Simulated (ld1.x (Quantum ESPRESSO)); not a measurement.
**Logarithmic derivatives: erbium (Er), ultrasoft**

| Property | Result |
| --- | --- |
| Element | Er (Z = 68) |
| Generator | ld1.x (Quantum ESPRESSO) 7.5 |
| Type | ultrasoft |
| Functional | Wu–Cohen |
| Relativity | scalar-relativistic |
| Frozen core | [Kr] 4d10 4f11 |
| Valence charge | 11 |
| Reference configuration | 5s2 5p6 5d1 6s0 6p0 (charge +2) |
| Partial waves | 5s (bound): rcut 1.55, rcutus 1.80 bohr; 6s (bound, empty): rcut 1.55, rcutus 1.80 bohr; 5p (bound): rcut 1.90, rcutus 2.10 bohr; 6p (bound, empty): rcut 1.90, rcutus 2.10 bohr; 5d (bound): rcut 2.15, rcutus 2.90 bohr; 5d channel at 4.87 Ry: rcut 2.15, rcutus 2.90 bohr |
| Local potential | all-electron potential smoothed inside 1.85 bohr (lloc = -1) |
| Core correction | none |
| Augmentation charge | built from norm-conserving waves at rcut, not smoothed further |

The phase is arctan(r·u′/u) with u = r·R(r), unwrapped; energies in Ry, scanned from -7 to 5 Ry. A pole is an energy at which the radial function vanishes at the test radius. The pseudo phase is shifted by a multiple of π to meet the all-electron one at the reference energy, and phase errors are pseudo minus all-electron; the curves can meet again beyond the range given. Levels narrower than the energy grid can be missing from the lists of poles.

Task: For each channel, where are the poles, and over which energies does the pseudopotential scatter like the atom?

Result:

```csv
channel,radius (bohr),reference energy (Ry),"poles, all-electron","poles, pseudo",unbroken range about the reference energy with phases within 0.05 rad,phase error 1 Ry above the reference energy (rad)
s,3.16,-1.15,"-5.16, 0.41","-5.16, 1.62",not even at the reference energy,+0.240
p,3.16,-0.80,"-3.19, 1.60","-3.19, -2.27, 2.70",not even at the reference energy,+0.554
d,3.16,-1.11,"-0.70, 3.74",-0.67,below -0.1,+0.047
```

A Bessel basis up to 400 Ry misses an occupied level by 0.68 Ry, so cutoffs and ghosts were not judged.

Phases in the p channel:

```tsv
E (Ry)	all-electron	pseudo
-7.00	1.436	4.577
-6.48	1.429	4.570
-5.96	1.420	4.562
-5.44	1.410	4.551
-4.92	1.397	4.538
-4.40	1.379	4.519
-3.88	1.346	4.485
-3.36	1.076	4.205
-2.84	-1.758	1.367
-2.32	-1.827	-1.234
-1.80	-1.906	-1.823
-1.28	-2.061	-1.929
-0.76	-2.545	-2.128
-0.24	-3.891	-2.756
0.28	-4.430	-3.971
0.80	-4.597	-4.406
1.32	-4.680	-4.559
1.84	-4.737	-4.637
2.36	-4.786	-4.687
2.88	-4.839	-4.724
3.40	-4.913	-4.757
3.92	-5.054	-4.788
4.44	-5.514	-4.823
4.96	-7.003	-4.868
```

The run behind this needed 1.5 s of wall time on one thread (processor not recorded).
